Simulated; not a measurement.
Relaxation path of CH7Si2 (intended: SMILES [SiH3][CH][SiH3]) (every atom displaced at random, sigma 0.30 A). Calculation: PBE0/def2-TZVP, unrestricted.

SMILES: [SiH3][CH][SiH3]
```xyz
10

Si     1.8433     0.0403     0.1705
C      0.2376    -0.5197    -0.3856
Si    -1.9788     0.0301    -0.1316
H      2.3715    -0.7972    -0.0935
H      2.0543     1.8267    -0.0648
H      1.3257     0.2310     1.8799
H      0.6832    -0.9048    -1.7471
H     -2.3256    -0.8834    -0.1878
H     -2.4477     1.0145    -0.6369
H     -1.7634    -0.0374     1.1969
```
Charge 0, spin multiplicity 2.

Energy above the end point at the optimiser's evaluations (trial steps that it rejected included):

```
evaluation | kcal/mol
        1 | ############################## 361.41
        2 | ######### 103.10
        3 | # 15.21
        4 |  1.14
        5 |  0.25
        6 |  0.15
        7 |  0.12
        8 |  0.09
        9 |  0.05
       10 |  0.03
       12 |  0.01
       13 |  0.00
       14 |  0.00
       15 |  0.00
       16 |  0.00
       17 |  0.00
       18 |  0.00
       19 |  0.00
       20 |  0.00
       21 |  0.00
```

Distances along the way (Å):

```
evaluation  Si3–H8  Si1–H4  C2–Si3
----------  ------  ------  ------
1             0.98    1.02    2.30
5             1.49    1.49    1.84
9             1.49    1.49    1.85
13            1.49    1.49    1.85
17            1.49    1.49    1.85
21            1.49    1.49    1.85
```

Outcome: the intended bonds are there; minimum (C2v). Another start of this set ends 14.2 kcal/mol lower at this level (C[SiH][SiH3]; C1). <S²> = 0.75.
